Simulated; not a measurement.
# Nudged elastic band run: F3GeH5Si

The input (input.yaml):

```yaml
crystal:
  periodic: [false, false, false]
  atoms:
    - { symbol: Ge, position_ang: [-1.098023, -0.746375, 0.207201] }
    - { symbol: Si, position_ang: [-0.001003, 1.375681, 0.091473] }
    - { symbol: F, position_ang: [-0.067412, -2.101355, -0.20286] }
    - { symbol: F, position_ang: [-1.722741, -1.129688, 1.790573] }
    - { symbol: F, position_ang: [-2.463286, -0.888155, -0.869992] }
    - { symbol: H, position_ang: [2.684695, -0.675217, -0.654053] }
    - { symbol: H, position_ang: [2.081342, -1.146604, -0.575936] }
    - { symbol: H, position_ang: [1.106915, 1.363591, 1.099006] }
    - { symbol: H, position_ang: [0.512747, 1.536495, -1.306145] }
    - { symbol: H, position_ang: [-1.033235, 2.411628, 0.420731] }
basis:
  gaussian: { orbitals: def2-SVP }
hamiltonian:
  xc: pbe
  dispersion: d4
neb:
  order_check: false
  images: 7
  f_tol: 0.05
  max_iterations: 60
  final_atoms:
    - { symbol: Ge, position_ang: [-0.52054558, -1.90267467, -0.11181308] }
    - { symbol: Si, position_ang: [0.59972163, 1.8986172, 0.08550086] }
    - { symbol: F, position_ang: [-1.51748822, -3.23966202, -0.58220889] }
    - { symbol: F, position_ang: [-0.67364385, -1.76038464, 1.60711497] }
    - { symbol: F, position_ang: [-1.26983602, -0.49062184, -0.80083471] }
    - { symbol: H, position_ang: [1.03660319, 0.59089119, 0.69355895] }
    - { symbol: H, position_ang: [0.93038969, -2.0798734, -0.56883955] }
    - { symbol: H, position_ang: [1.536465, 2.97235313, 0.56487346] }
    - { symbol: H, position_ang: [0.678271, 1.79998475, -1.41042403] }
    - { symbol: H, position_ang: [-0.79993785, 2.2113713, 0.52307001] }
  initial_path:
    images:
      - { positions_ang: [[-1.098023, -0.746375, 0.207201], [-0.001003, 1.375681, 0.091473], [-0.067412, -2.101355, -0.20286], [-1.722741, -1.129688, 1.790573], [-2.463286, -0.888155, -0.869992], [2.684695, -0.675217, -0.654053], [2.081342, -1.146604, -0.575936], [1.106915, 1.363591, 1.099006], [0.512747, 1.536495, -1.306145], [-1.033235, 2.411628, 0.420731]] }
      - { positions_ang: [[-1.08928188, -0.74980664, 0.13576098], [0.1210083, 1.39427201, 0.05983894], [-0.0982811, -2.05444685, -0.46828652], [-1.40510692, -1.24806407, 1.71309657], [-2.53618559, -1.03670087, -0.69458425], [2.36546175, -0.55200261, -0.46605854], [1.78901167, -1.11435639, -0.4021052], [1.09588527, 1.4174565, 1.14898493], [0.67354244, 1.51377668, -1.3124845], [-0.91605495, 2.42987323, 0.28583558]] }
      - { positions_ang: [[-1.08054075, -0.75323828, 0.06432095], [0.24301959, 1.41286302, 0.02820489], [-0.1291502, -2.0075387, -0.73371303], [-1.08747284, -1.36644014, 1.63562014], [-2.60908517, -1.18524674, -0.51917649], [2.0462285, -0.42878822, -0.27806408], [1.49668134, -1.08210877, -0.22827441], [1.08485554, 1.47132201, 1.19896386], [0.83433789, 1.49105836, -1.318824], [-0.79887491, 2.44811847, 0.15094016]] }
      - { positions_ang: [[-1.07179963, -0.75666992, -0.00711907], [0.36503089, 1.43145403, -0.00342917], [-0.16001929, -1.96063055, -0.99913955], [-0.76983876, -1.48481621, 1.55814371], [-2.68198476, -1.33379261, -0.34376874], [1.72699525, -0.30557384, -0.09006962], [1.20435102, -1.04986116, -0.05444361], [1.07382581, 1.52518751, 1.2489428], [0.99513333, 1.46834005, -1.3251635], [-0.68169486, 2.4663637, 0.01604474]] }
      - { positions_ang: [[-1.06305851, -0.76010157, -0.0785591], [0.48704219, 1.45004504, -0.03506322], [-0.19088839, -1.9137224, -1.26456606], [-0.45220468, -1.60319228, 1.48066728], [-2.75488434, -1.48233847, -0.16836099], [1.407762, -0.18235945, 0.09792485], [0.91202069, -1.01761355, 0.11938719], [1.06279609, 1.57905301, 1.29892173], [1.15592878, 1.44562173, -1.331503], [-0.56451481, 2.48460894, -0.11885068]] }
      - { positions_ang: [[-0.92743028, -1.04574484, -0.08687259], [0.51521205, 1.56218808, -0.0049222], [-0.52253835, -2.24520731, -1.09397677], [-0.50756447, -1.64249037, 1.51227921], [-2.38362226, -1.23440932, -0.32647942], [1.3149723, 0.01095321, 0.24683337], [0.91661294, -1.28317851, -0.0526695], [1.18121331, 1.92737804, 1.11540966], [1.03651433, 1.53421248, -1.35123326], [-0.62337057, 2.41629953, 0.0416295]] }
      - { positions_ang: [[-0.79180204, -1.33138812, -0.09518609], [0.54338191, 1.67433112, 0.02521882], [-0.85418831, -2.57669221, -0.92338748], [-0.56292427, -1.68178846, 1.54389113], [-2.01236018, -0.98648016, -0.48459785], [1.22218259, 0.20426587, 0.3957419], [0.92120519, -1.54874347, -0.22472618], [1.29963054, 2.27570307, 0.9318976], [0.91709989, 1.62280324, -1.37096351], [-0.68222633, 2.34799012, 0.20210967]] }
      - { positions_ang: [[-0.65617381, -1.61703139, -0.10349958], [0.57155177, 1.78647416, 0.05535984], [-1.18583827, -2.90817712, -0.75279818], [-0.61828406, -1.72108655, 1.57550305], [-1.6410981, -0.738551, -0.64271628], [1.12939289, 0.39757853, 0.54465042], [0.92579744, -1.81430844, -0.39678287], [1.41804777, 2.6240281, 0.74838553], [0.79768545, 1.71139399, -1.39069377], [-0.74108209, 2.27968071, 0.36258984]] }
      - { positions_ang: [[-0.52054558, -1.90267467, -0.11181308], [0.59972163, 1.8986172, 0.08550086], [-1.51748822, -3.23966202, -0.58220889], [-0.67364385, -1.76038464, 1.60711497], [-1.26983602, -0.49062184, -0.80083471], [1.03660319, 0.59089119, 0.69355895], [0.93038969, -2.0798734, -0.56883955], [1.536465, 2.97235313, 0.56487346], [0.678271, 1.79998475, -1.41042403], [-0.79993785, 2.2113713, 0.52307001]] }
```

Run as:

```bash
$ dft run input.yaml --threads 2 --pin off --max-ram 3072MiB --backend cpu --events-out ev --progress --plain --runs-dir out
```

Output, in part (warnings, iteration lines, the closing report on the highest movable image, with atoms numbered from 0):

```
NEB end point (image 0): max|allowed force component| = 1.335e-3 eV/Å (the criterion of neb.relax_end_points is 1.000e-2)
NEB end point (image 8): max|allowed force component| = 2.138e-2 eV/Å (the criterion of neb.relax_end_points is 1.000e-2)
NEB iter   1: max|band force component| = 3.997e1 eV/Å  barrier→ = 11.1039 eV  barrier← = 11.0148 eV  Δτ_max = 0.2000 Å  (265 SCF iters)
NEB iter   2: max|band force component| = 1.098e1 eV/Å  barrier→ = 4.6521 eV  barrier← = 4.5630 eV  Δτ_max = 0.2000 Å  (239 SCF iters)
NEB iter   3: max|band force component| = 5.277e0 eV/Å  barrier→ = 3.6677 eV  barrier← = 3.5786 eV  Δτ_max = 0.2000 Å  (224 SCF iters)
NEB iter   4: max|band force component| = 2.013e0 eV/Å  barrier→ = 3.4239 eV  barrier← = 3.3349 eV  Δτ_max = 0.2000 Å  (225 SCF iters)
NEB iter   5: max|band force component| = 1.051e0 eV/Å  barrier→ = 2.9121 eV  barrier← = 2.8230 eV  Δτ_max = 0.1990 Å  (219 SCF iters)
NEB iter   6: max|band force component| = 6.421e-1 eV/Å  barrier→ = 2.6238 eV  barrier← = 2.5347 eV  Δτ_max = 0.2000 Å  (210 SCF iters)
NEB iter   7: max|band force component| = 6.961e-1 eV/Å  barrier→ = 2.6723 eV  barrier← = 2.5832 eV  Δτ_max = 0.1969 Å  (214 SCF iters)
NEB iter   8: max|band force component| = 7.069e-1 eV/Å  barrier→ = 2.8508 eV  barrier← = 2.7617 eV  Δτ_max = 0.1974 Å  (208 SCF iters)
NEB iter   9: max|band force component| = 7.803e-1 eV/Å  barrier→ = 3.0954 eV  barrier← = 3.0063 eV  Δτ_max = 0.2000 Å  (202 SCF iters)
NEB iter  10: max|band force component| = 8.206e-1 eV/Å  barrier→ = 3.5093 eV  barrier← = 3.4202 eV  Δτ_max = 0.1011 Å  (217 SCF iters)
NEB iter  11: max|band force component| = 8.546e-1 eV/Å  barrier→ = 3.4380 eV  barrier← = 3.3489 eV  Δτ_max = 0.0503 Å  (202 SCF iters)
NEB iter  12: max|band force component| = 9.664e-1 eV/Å  barrier→ = 3.3304 eV  barrier← = 3.2413 eV  Δτ_max = 0.0500 Å  (202 SCF iters)
NEB iter  13: max|band force component| = 1.248e0 eV/Å  barrier→ = 3.2414 eV  barrier← = 3.1523 eV  Δτ_max = 0.0501 Å  (205 SCF iters)
NEB iter  14: max|band force component| = 1.427e0 eV/Å  barrier→ = 3.1416 eV  barrier← = 3.0525 eV  Δτ_max = 0.1005 Å  (207 SCF iters)
NEB iter  15: max|band force component| = 1.736e0 eV/Å  barrier→ = 2.9604 eV  barrier← = 2.8713 eV  Δτ_max = 0.2000 Å  (198 SCF iters)
NEB iter  16: max|band force component| = 1.994e0 eV/Å  barrier→ = 2.5221 eV  barrier← = 2.4331 eV  Δτ_max = 0.2000 Å  (212 SCF iters)
NEB iter  17: max|band force component| = 1.944e0 eV/Å  barrier→ = 3.1146 eV  barrier← = 3.0255 eV  Δτ_max = 0.0996 Å  (220 SCF iters)
NEB iter  18: max|band force component| = 1.030e0 eV/Å  barrier→ = 3.3360 eV  barrier← = 3.2469 eV  Δτ_max = 0.1002 Å  (201 SCF iters)
NEB iter  19: max|band force component| = 9.210e-1 eV/Å  barrier→ = 3.2845 eV  barrier← = 3.1954 eV  Δτ_max = 0.1039 Å  (203 SCF iters)
NEB iter  20: max|band force component| = 1.010e0 eV/Å  barrier→ = 3.0254 eV  barrier← = 2.9363 eV  Δτ_max = 0.0501 Å  (208 SCF iters)
NEB iter  21: max|band force component| = 1.200e0 eV/Å  barrier→ = 2.9333 eV  barrier← = 2.8442 eV  Δτ_max = 0.0499 Å  (200 SCF iters)
NEB iter  22: max|band force component| = 1.213e0 eV/Å  barrier→ = 2.7812 eV  barrier← = 2.6921 eV  Δτ_max = 0.1000 Å  (202 SCF iters)
NEB iter  23: max|band force component| = 2.867e0 eV/Å  barrier→ = 2.3150 eV  barrier← = 2.2259 eV  Δτ_max = 0.0506 Å  (206 SCF iters)
NEB iter  24: max|band force component| = 9.467e-1 eV/Å  barrier→ = 1.9581 eV  barrier← = 1.8690 eV  Δτ_max = 0.1005 Å  (196 SCF iters)
NEB iter  25: max|band force component| = 6.007e-1 eV/Å  barrier→ = 2.0160 eV  barrier← = 1.9269 eV  Δτ_max = 0.0948 Å  (200 SCF iters)
NEB iter  26: max|band force component| = 1.491e0 eV/Å  barrier→ = 1.9607 eV  barrier← = 1.8716 eV  CI = image 3  Δτ_max = 0.1001 Å  (203 SCF iters)
NEB iter  27: max|band force component| = 1.600e0 eV/Å  barrier→ = 1.9891 eV  barrier← = 1.9000 eV  CI = image 3  Δτ_max = 0.1954 Å  (202 SCF iters)
NEB iter  28: max|band force component| = 2.062e0 eV/Å  barrier→ = 2.1095 eV  barrier← = 2.0204 eV  CI = image 3  Δτ_max = 0.1981 Å  (205 SCF iters)
NEB iter  29: max|band force component| = 2.669e0 eV/Å  barrier→ = 2.3821 eV  barrier← = 2.2930 eV  CI = image 3  Δτ_max = 0.1991 Å  (199 SCF iters)
NEB iter  30: max|band force component| = 2.467e0 eV/Å  barrier→ = 2.9454 eV  barrier← = 2.8563 eV  CI = image 3  Δτ_max = 0.2000 Å  (208 SCF iters)
NEB iter  31: max|band force component| = 1.128e0 eV/Å  barrier→ = 3.0509 eV  barrier← = 2.9618 eV  CI = image 3  Δτ_max = 0.1995 Å  (210 SCF iters)
NEB iter  32: max|band force component| = 5.550e-1 eV/Å  barrier→ = 3.0922 eV  barrier← = 3.0031 eV  CI = image 3  Δτ_max = 0.1107 Å  (208 SCF iters)
NEB iter  33: max|band force component| = 3.312e-1 eV/Å  barrier→ = 3.0745 eV  barrier← = 2.9854 eV  CI = image 3  Δτ_max = 0.0816 Å  (205 SCF iters)
NEB iter  34: max|band force component| = 2.227e-1 eV/Å  barrier→ = 3.0627 eV  barrier← = 2.9737 eV  CI = image 3  Δτ_max = 0.0367 Å  (204 SCF iters)
NEB iter  35: max|band force component| = 8.113e-2 eV/Å  barrier→ = 3.0618 eV  barrier← = 2.9727 eV  CI = image 3  Δτ_max = 0.0203 Å  (198 SCF iters)
NEB iter  36: max|band force component| = 6.018e-2 eV/Å  barrier→ = 3.0612 eV  barrier← = 2.9721 eV  CI = image 3  Δτ_max = 0.0438 Å  (188 SCF iters)
NEB iter  37: max|band force component| = 4.140e-2 eV/Å  barrier→ = 3.0607 eV  barrier← = 2.9716 eV  CI = image 3  Δτ_max = 0.0000 Å  (398 SCF iters)
Total energy: -72590.66542781 eV, -2667.6577507517 hartree
Atom 0 at    -0.398329    -1.093931    -0.023128 Å, force    -0.032355    -0.023463    -0.011599 eV/Å
Atom 1 at     0.209540     1.458079     0.097759 Å, force    -0.015570    -0.014909     0.013621 eV/Å
Atom 2 at    -0.656656    -2.820355    -0.162546 Å, force     0.015688     0.021311     0.012660 eV/Å
Atom 3 at    -0.742523    -0.957432     1.691458 Å, force    -0.000487     0.002237     0.010406 eV/Å
Atom 4 at    -1.430585    -0.626099    -1.364132 Å, force     0.000716     0.015777    -0.006428 eV/Å
Atom 5 at     1.047181    -0.338201    -0.254057 Å, force     0.024797    -0.002345    -0.020913 eV/Å
Atom 6 at     1.322548    -1.436736    -0.425772 Å, force     0.009828    -0.012820     0.001753 eV/Å
Atom 7 at     1.203086     1.822889     1.166649 Å, force    -0.001074     0.003800     0.010571 eV/Å
Atom 8 at     0.609923     2.067077    -1.217237 Å, force    -0.004000    -0.000323    -0.009177 eV/Å
Atom 9 at    -1.164185     1.924710     0.491003 Å, force     0.002457     0.010735    -0.000896 eV/Å
Dipole moment:     0.414636     0.404834    -0.048233 e Å
```

The forces met the threshold. Neighbouring images differ by up to 2.5 eV, so the band resolves the path poorly. A vibrational analysis at the climbing image gives one clearly imaginary mode, 1574i cm⁻¹: a first-order saddle point. The orbitals stay closed-shell, which can raise the energy where a bond breaks towards radicals; this wasn't checked here.

Final band (atoms are numbered from 1 in the order of the input):

```json
{"image": "0", "path coordinate (Å)": "0.00", "energy (kJ/mol)": "0.0", "Ge1–Si2 (Å)": "2.39", "H6–H7 (Å)": "0.77", "Ge1–H7 (Å)": "3.30"}
{"image": "1", "path coordinate (Å)": "1.00", "energy (kJ/mol)": "15.9", "Ge1–Si2 (Å)": "2.39", "H6–H7 (Å)": "0.77", "Ge1–H7 (Å)": "2.79"}
{"image": "2", "path coordinate (Å)": "2.00", "energy (kJ/mol)": "86.4", "Ge1–Si2 (Å)": "2.42", "H6–H7 (Å)": "0.78", "Ge1–H7 (Å)": "2.37"}
{"image": "3", "path coordinate (Å)": "3.01", "energy (kJ/mol)": "295.3", "Ge1–Si2 (Å)": "2.63", "H6–H7 (Å)": "1.15", "Ge1–H7 (Å)": "1.80"}
{"image": "4", "path coordinate (Å)": "3.90", "energy (kJ/mol)": "57.1", "Ge1–Si2 (Å)": "3.10", "H6–H7 (Å)": "1.85", "Ge1–H7 (Å)": "1.54"}
{"image": "5", "path coordinate (Å)": "4.79", "energy (kJ/mol)": "12.7", "Ge1–Si2 (Å)": "3.63", "H6–H7 (Å)": "2.37", "Ge1–H7 (Å)": "1.53"}
{"image": "6", "path coordinate (Å)": "5.67", "energy (kJ/mol)": "8.9", "Ge1–Si2 (Å)": "3.86", "H6–H7 (Å)": "2.81", "Ge1–H7 (Å)": "1.53"}
{"image": "7", "path coordinate (Å)": "6.56", "energy (kJ/mol)": "8.8", "Ge1–Si2 (Å)": "3.99", "H6–H7 (Å)": "2.89", "Ge1–H7 (Å)": "1.53"}
{"image": "8", "path coordinate (Å)": "7.45", "energy (kJ/mol)": "8.6", "Ge1–Si2 (Å)": "3.97", "H6–H7 (Å)": "2.96", "Ge1–H7 (Å)": "1.53"}
```

Time of the run: 5 min on 2 threads of Intel(R) Xeon(R) 6975P-C (Granite Rapids), on a shared host, peak memory 0.18 GiB.
